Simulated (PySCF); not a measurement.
Computed IR spectrum (relative IR intensity) of a molecule C3H7BO2. The structure is a stationary point at B3LYP-D3(BJ)/def2-SVP. The values are those of a single conformer. Computed with PySCF with B3LYP-D3(BJ)/def2-SVP. Harmonic, unscaled wavenumbers; measured fundamentals usually lie a few per cent lower.

ν (cm⁻¹): 149 (vw), 267 (w), 357 (s), 411 (w), 525 (w), 844 (vw), 901 (m), 987 (s), 1029 (w), 1099 (m), 1149 (m), 1165 (m), 1186 (w), 1251 (s), 1268 (m), 1326 (m), 1388 (vs), 1430 (w), 1438 (w), 1445 (s), 1494 (m), 2993 (m), 3038 (m), 3090 (w), 3111 (m), 3125 (w), 3796 (m) (against the strongest line: vs over 80 %, s over 45 %, m over 15 %, w over 4 %, vw less)

Problem. Pick the molecule that these values belong to.
A) CB(O)C(C)=O
B) COB1COC1
C) C=COB(C)O
D) CB1OC[C@H]1O

Solution. D, CB1OC[C@H]1O
